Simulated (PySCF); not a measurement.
Ligands exchanged one at a time, Ge Cl-OCH3. All species are isolated molecules in the gas phase. One relaxed conformer stands for each flexible species; it need not be the lowest. Strings in code marks are SMILES.

The HOMO–LUMO gap from two functionals at the same geometries (PBE0-D3(BJ)/def2-SVP), both in PySCF: PBE-D3(BJ)/def2-TZVP and M06-2X/def2-TZVP. 

| species | PBE-D3(BJ)/def2-TZVP (eV) |
|---|---|
| 0 of 4 Cl replaced by OCH3 (`[Cl][Ge]([Cl])([Cl])[Cl]`) | 4.89 |
| 1 of 4 Cl replaced by OCH3 (`[O]([Ge]([Cl])([Cl])[Cl])C`) | 4.58 |
| 2 of 4 Cl replaced by OCH3 (`C[O][Ge]([Cl])([Cl])[O]C` (C–O–Ge–Cl torsion 58°, Cl–Ge–O–C torsion 58°)) | 4.95 |
| 3 of 4 Cl replaced by OCH3 (`C[O][Ge]([O]C)([O]C)[Cl]`) | 5.41 |

Q: What does M06-2X/def2-TZVP give for each?

A: 
- 0 of 4 Cl replaced by OCH3 (`[Cl][Ge]([Cl])([Cl])[Cl]`): 9.95
- 1 of 4 Cl replaced by OCH3 (`[O]([Ge]([Cl])([Cl])[Cl])C`): 10.05
- 2 of 4 Cl replaced by OCH3 (`C[O][Ge]([Cl])([Cl])[O]C` (C–O–Ge–Cl torsion 58°, Cl–Ge–O–C torsion 58°)): 10.47
- 3 of 4 Cl replaced by OCH3 (`C[O][Ge]([O]C)([O]C)[Cl]`): 10.89
Over these rows, drawn at random from the members with no instability flagged (it was tested for open shells, ions and some series alone), PBE minus M06-2X: mean -5.38 eV, from -5.52 eV to -5.06 eV.
